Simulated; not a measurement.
Cost and result up the ladder for Cu(AsMe3)(CN) (C₄H₉AsCuN) (16 atoms). Total charge 0; singlet. Geometry: r2SCAN-D4/def2-SVP.

```
atom   x (Å)   y (Å)   z (Å)
 Cu1  -1.361  -1.743   0.588
 As2  -0.006  -0.011   0.002
  C3   1.800  -0.463  -0.565
  C4  -0.605   1.105  -1.477
  C5   0.343   1.324   1.375
  H6   2.362   0.447  -0.822
  H7   1.751  -1.126  -1.440
  H8   2.314  -0.996   0.249
  H9  -0.718   0.485  -2.378
 H10  -1.582   1.542  -1.229
 H11   0.121   1.908  -1.671
 H12  -0.608   1.768   1.700
 H13   0.816   0.839   2.241
 H14   1.005   2.112   0.985
 C15  -2.467  -3.151   1.069
 N16  -3.166  -4.039   1.373
```

Hardware A = 2 threads of AMD EPYC 7R13 on a shared host; B = 2 threads of AMD EPYC 7R13 on a shared host and a share (18 GiB) of an NVIDIA H100 80GB HBM3. Times are rough, and most runs start from the orbitals of an earlier one. ωB97M-V/def2-TZVP serves as the yardstick here, not as an exact answer. Differences are given only for rows in sets of like size (and for xTB, whose basis is part of the method), since another set adds its own error. Binding counts from free atoms at the same level (Cu doublet, As quartet, C triplet, H doublet, N quartet; other spins of the atoms weren't run), without zero-point energy or a counterpoise term.

The 6-31G sets use Cartesian d functions. LC-ωPBE has ω = 0.4 bohr⁻¹. B3LYP takes the VWN-RPA correlation. Correlated methods freeze 23 core orbitals; core or outer-core shells of As are correlated, in sets that lack core-valence functions. The rows differ in basis, and correlated rows in double-zeta sets carry the largest basis error.

Correlated methods converge slowly with the basis, most of all in double-zeta sets.

| level | functions | binding energy per atom (eV) | difference from ωB97M-V/def2-TZVP (eV) | remarks |
| --- | --- | --- | --- | --- |
| LC-ωPBE/def2-TZVP [B] | 302 | 3.88 | -0.02 | – |
| MP2/def2-TZVP [B] | 302 | 3.82 | -0.07 | test for broken spin undecided |
| PBE0-D4/def2-TZVP (with forces) [B] | 302 | 3.90 | 0.00 | – |
| HF/6-31G [A] | 121 | 2.67 | – | – |
| HF/def2-TZVP [B] | 302 | 2.74 | -1.15 | – |
| CCSD(T)/def2-SVP [B] | 178 | 3.69 | – | test for broken spin undecided |
| LC-ωPBE/def2-TZVPD [B] | 368 | 3.88 | -0.02 | – |
| PBE0-D4/def2-TZVPD [B] | 368 | 3.90 | 0.00 | – |
| PBE-D4/def2-TZVPD [B] | 368 | 3.99 | 0.09 | – |
| B3LYP-D4/6-31G [A] | 121 | 3.88 | – | – |
| r2SCAN-D4/def2-TZVP [B] | 302 | 3.90 | 0.01 | – |
| PBE-D4/def2-TZVP [B] | 302 | 3.99 | 0.09 | – |
| ωB97M-V/def2-TZVP [B] | 302 | 3.90 | 0.00 | – |
| PBE-D4/def2-SVP [A] | 178 | 4.03 | – | – |

Q: Estimate how long each takes.

A: HF/def2-TZVP [B] 2.2 s; MP2/def2-TZVP [B] 2.4 s; PBE-D4/def2-TZVPD [B] 2.5 s; PBE0-D4/def2-TZVPD [B] 2.8 s; CCSD(T)/def2-SVP [B] 2.9 s; LC-ωPBE/def2-TZVPD [B] 3 s; PBE-D4/def2-TZVP [B] 3.2 s; LC-ωPBE/def2-TZVP [B] 3.3 s; HF/6-31G [A] 3.7 s; r2SCAN-D4/def2-TZVP [B] 3.7 s; PBE0-D4/def2-TZVP (with forces) [B] 3.7 s; ωB97M-V/def2-TZVP [B] 4.1 s; PBE-D4/def2-SVP [A] 5.5 s; B3LYP-D4/6-31G [A] 5.5 s. On shared hardware such times vary by a factor of up to 3.
